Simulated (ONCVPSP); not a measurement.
**Building the ONCV potential for Be (PW91, non-relativistic).**

ONCVPSP 4.0.1 input, shortened (lines: element, Z, core and valence counts, functional; n l f; lmax; l rc ep ncon nbas qcut; lloc lpopt rc5 dvloc0; l nproj debl; icmod fcfact rcfact), PW91, non-relativistic:

```
  Be 4.00    1    1  -109134      upf
    1    0    2.00
    2    0    2.00
    1
    0    2.10    0.00    4    7    2.80
    1    1.60    0.14    5    8    5.10
    1    5    1.60    0.00
    0    2    3.10
    1    0    0.60
    0    0.00    0.00
```

In the p channel the program set the typed energies aside and used 0.050 Ha.

All-electron outer shells of the reference configuration (PW91, non-relativistic, ld1.x):

```csv
shell,level (eV),outermost node (bohr),outermost maximum (bohr)
1s,-106.44,–,0.27
2s,-5.64,0.59,2.04
```

What the tests gave:

| Quantity | Value |
| --- | --- |
| Cutoffs needed | 5.2 Ha and 23 Ha (the cutoffs (Ha) at which the residual kinetic energy of the hardest occupied pseudo-wave falls to 1 and 0.1 mHa per electron) The cutoffs count occupied waves only; projector 2 of the s channel, the hardest unoccupied one, needs 32 Ha at the loose tolerance. |
| Ghost test | no bound ghost flagged; GHOST(+) flagged for s at 157.7 eV |
| Configuration tests | 1 of 4 tests not solved or not reliable |

Generation and tests took about 1.7 s on one core of a shared server CPU.
